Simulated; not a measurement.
Species: No50+. Configuration: [Kr] 4d10 4f6.

All-electron calculation, scalar-relativistic Kohn-Sham, PBE, spin-polarised, spherical densities, finite nucleus; open shells are filled with parallel spins first (spin-orbit coupling, left out, can overturn this in heavy ions); Fermi nuclear charge, rms radius 5.9 fm (estimated from 0.836 A^(1/3) + 0.57 fm). Program: a radial shooting solver on a logarithmic mesh with Libxc functionals.

Energy parts (eV):
part                       energy
total                  -949574.10
kinetic                1183187.92
electron-nucleus      -2335004.10
Hartree                 215177.20
exchange-correlation    -12935.13

Orbitals (lengths in bohr, moments of r in powers of bohr; r(90%) holds 90 % of the orbital's charge):
\begin{tabular}{lrrrr}
orbital & occ. & eigenvalue (eV) & <r^4> & r(90%) \\ \hline
1s down & 1 & -152258.5 & 1.106e-07 & 0.0218 \\
1s up & 1 & -152258.5 & 1.106e-07 & 0.0218 \\
2s up & 1 & -31521.75 & 0.00001430 & 0.0765 \\
2s down & 1 & -31521.34 & 0.00001430 & 0.0765 \\
2p up & 3 & -25565.45 & 0.00001471 & 0.0770 \\
2p down & 3 & -25565.02 & 0.00001470 & 0.0770 \\
3s up & 1 & -9882.970 & 0.0004939 & 0.185 \\
3s down & 1 & -9871.979 & 0.0004924 & 0.185 \\
3p up & 3 & -8260.713 & 0.0006389 & 0.198 \\
3p down & 3 & -8248.464 & 0.0006366 & 0.197 \\
3d up & 5 & -7084.579 & 0.0004964 & 0.186 \\
3d down & 5 & -7075.005 & 0.0004937 & 0.186 \\
4s up & 1 & -4151.939 & 0.008207 & 0.370 \\
4s down & 1 & -4136.165 & 0.008245 & 0.371 \\
4p up & 3 & -3592.278 & 0.01132 & 0.402 \\
4p down & 3 & -3578.145 & 0.01138 & 0.403 \\
4d up & 5 & -3132.200 & 0.01242 & 0.414 \\
4d down & 5 & -3118.080 & 0.01252 & 0.414 \\
4f up & 6 & -2712.846 & 0.009707 & 0.392 \\
4f down & 0 & -2695.554 & 0.009841 & 0.393 \\
\end{tabular}

The highest occupied level is 4f up at -2712.8 eV. For comparison, the ionisation energy in NIST's Atomic Spectra Database is 2680 eV (theoretical). In exact Kohn-Sham theory the highest level is minus the ionisation energy, but local and semilocal functionals leave it too shallow, through self-interaction and a potential that decays too fast; potentials with the right tail come closer. The density falls to 0.001 e/bohr^3 at r = 0.85 bohr. Spin moment in Bohr magnetons: 6.

Cost: the run behind this took 0.22 s of wall time on one thread (processor not recorded).
